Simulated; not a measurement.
Results of a calculation; reference values are marked as such.
Coulomb parameter of the 5f shell of the plutonium ion Pu2+ in the model configuration [Rn] 5f4.5 7p1.5, as a second difference U = [E(n + 1) + E(n - 1) - 2 E(n)] / (1)^2 with all orbitals relaxed. "Bare": the charge of the atom changes with n. "Screened": the 7p shell takes up the change at fixed total charge, which measures U(5f,5f) + U(7p,7p) - 2 U(5f,7p). Level of theory: scalar-relativistic Kohn-Sham, PBE, spin-unpolarised, spherical densities, finite nucleus; Fermi nuclear charge, rms radius 5.8948 fm (a radial shooting solver on a logarithmic mesh with Libxc functionals).

case            configuration  E - E(n) (eV)
start        [Rn] 5f4.5 7p1.5          0.000
bare +1      [Rn] 5f5.5 7p1.5        -18.588
bare -1      [Rn] 5f3.5 7p1.5         31.966
screened +1  [Rn] 5f5.5 7p0.5         -9.949
screened -1  [Rn] 5f3.5 7p2.5         15.160

U(bare) = 13.378 eV, U(screened by 7p) = 5.211 eV, against the Slater integral F0(5f,5f) = 19.559 eV with frozen orbitals.

Cost: 5 timed runs behind this needed 0.17 to 0.18 s of wall time each (median 0.17 s), on one thread (processor not recorded).
